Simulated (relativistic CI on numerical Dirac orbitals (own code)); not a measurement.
## Sensitivity of the levels of Fm⁵⁷⁺ to α and to the nuclear radius

Computed by Dirac-Coulomb-Breit CI, KLI orbitals optimised for each configuration, derivatives by finite differences, unscaled Slater integrals, QED left out (own radial code, finite nucleus).

Configurations in the expansion (outside the closed core [Ar] 3d10): 4s²4p⁶4d⁷, 4s²4p⁶4d⁶4f, 4s²4p⁵4d⁸, 4s²4p⁴4d⁹, 4s4p⁶4d⁸, 4p⁶4d⁹, 4s²4p⁶4d⁶5s, 4s4p⁵4d⁹. Levels of other configurations are missing.

With x = (α/α₀)² − 1 an excitation energy changes as ω = ω₀ + qx; K = 2q/ω₀ is the relative enhancement. Terms are leading LS components, so labels can repeat. The field-shift factor is F = δν/δ⟨r²⟩ for the transition from the lowest level.

Lowest level 4s²4p⁶4d⁷ ⁴F9/2.

| Level | ω₀ (cm⁻¹) | q (cm⁻¹) | K | F (GHz/fm²) |
| --- | --- | --- | --- | --- |
| 4s²4p⁶4d⁷ ²P3/2 | 57826 | 4485 | 0.155 | -3.56 |
| 4s²4p⁶4d⁷ ²D5/2 | 97299 | 9101 | 0.187 | 1.33 |
| 4s²4p⁶4d⁷ ⁴F7/2 | 675778 | 724500 | 2.14 | 90.2 |
| 4s²4p⁶4d⁷ ⁴F9/2 | 710464 | 719300 | 2.02 | 90.7 |
| 4s²4p⁶4d⁷ ⁴P3/2 | 722004 | 726900 | 2.01 | 90.5 |
| 4s²4p⁶4d⁷ ⁴P5/2 | 735327 | 729500 | 1.98 | 90.7 |
| 4s²4p⁶4d⁷ ²P1/2 | 738458 | 726500 | 1.97 | 86 |
| 4s²4p⁶4d⁷ ²H11/2 | 755954 | 718300 | 1.9 | 93.1 |
| 4s²4p⁶4d⁷ ²F7/2 | 788283 | 726200 | 1.84 | 91.1 |
| 4s²4p⁶4d⁷ ²F5/2 | 802180 | 721500 | 1.8 | 91.2 |
| 4s²4p⁶4d⁷ ²D3/2 | 892481 | 728100 | 1.63 | 94 |
| 4s²4p⁶4d⁷ ⁴F5/2 | 1386094 | 1.447e+06 | 2.09 | 179 |
| 4s²4p⁶4d⁷ ⁴P3/2 | 1406373 | 1.451e+06 | 2.06 | 178 |
| 4s²4p⁶4d⁷ ⁴P1/2 | 1434715 | 1.451e+06 | 2.02 | 175 |
| 4s²4p⁶4d⁷ ²H9/2 | 1436836 | 1.443e+06 | 2.01 | 182 |
| 4s²4p⁶4d⁷ ²G7/2 | 1445865 | 1.442e+06 | 1.99 | 180 |
| 4s²4p⁶4d⁷ ²D5/2 | 1565216 | 1.45e+06 | 1.85 | 182 |
| 4s²4p⁶4d⁷ ²D3/2 | 2131152 | 2.174e+06 | 2.04 | 267 |
| 4s²4p⁶4d⁶4f ⁴G°9/2 | 2522131 | 28840 | 0.0229 | 176 |
| 4s²4p⁶4d⁶4f ⁴F°7/2 | 2555260 | 42280 | 0.0331 | 178 |
| 4s²4p⁶4d⁶4f ⁴H°11/2 | 2556200 | 33280 | 0.026 | 178 |
| 4s²4p⁶4d⁶4f ⁴D°5/2 | 2575342 | 35860 | 0.0279 | 178 |
| 4s²4p⁶4d⁶4f ⁴D°3/2 | 2582513 | 31530 | 0.0244 | 178 |

At this charge energies of transitions that change n are usually good to better than 1 %, and those within a shell (Δn = 0) to a few per cent.
